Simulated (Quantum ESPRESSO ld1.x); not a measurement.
Values are calculated unless marked as measured or tabulated.
All-electron atom: the neptunium ion Np26+ in [Kr] 4d10 4f14 5s2 5p5. Level of theory: scalar-relativistic Kohn-Sham, relativistic LDA (MacDonald-Vosko exchange, VWN5 correlation), spin-unpolarised, spherical densities, point nucleus (ld1.x of Quantum ESPRESSO 7.5).

Unscreened Slater integrals over Kohn-Sham orbitals (eV).

\begin{tabular}{lr}
integral & value \\ \hline
F0(5p,5p) & 36.247 \\
F2(5p,5p) & 19.562 \\
F0(5p,5s) & 37.725 \\
G1(5p,5s) & 25.156 \\
F0(5p,4f) & 44.237 \\
F2(5p,4f) & 14.576 \\
G2(5p,4f) & 4.4917 \\
G4(5p,4f) & 4.2035 \\
F0(5p,4d) & 44.062 \\
F2(5p,4d) & 14.914 \\
G1(5p,4d) & 4.2078 \\
G3(5p,4d) & 4.2971 \\
F0(5p,4p) & 44.303 \\
F2(5p,4p) & 14.604 \\
G0(5p,4p) & 3.1286 \\
G2(5p,4p) & 4.0744 \\
F0(5s,5s) & 39.511 \\
F0(5s,4f) & 47.376 \\
G3(5s,4f) & 5.5490 \\
F0(5s,4d) & 47.172 \\
G2(5s,4d) & 5.6123 \\
F0(5s,4p) & 47.447 \\
G1(5s,4p) & 4.5895 \\
F0(4f,4f) & 72.815 \\
F2(4f,4f) & 37.842 \\
F4(4f,4f) & 24.505 \\
F6(4f,4f) & 17.866 \\
F0(4f,4d) & 70.949 \\
F2(4f,4d) & 35.351 \\
F4(4f,4d) & 22.932 \\
G1(4f,4d) & 38.334 \\
G3(4f,4d) & 25.657 \\
G5(4f,4d) & 18.612 \\
F0(4f,4p) & 72.012 \\
F2(4f,4p) & 36.422 \\
G2(4f,4p) & 30.298 \\
G4(4f,4p) & 21.756 \\
F0(4d,4d) & 70.207 \\
F2(4d,4d) & 35.804 \\
F4(4d,4d) & 24.200 \\
F0(4d,4p) & 71.145 \\
F2(4d,4p) & 36.527 \\
G1(4d,4p) & 45.974 \\
G3(4d,4p) & 29.142 \\
F0(4p,4p) & 72.266 \\
F2(4p,4p) & 37.698 \\
\end{tabular}

Derived for the open shells (J is the average intra-shell exchange parameter used in DFT+U). 5p: J = F2/5 = 3.912 eV.

Run time: the run behind this needed 1.4 s (wall time) on one thread (processor not recorded).
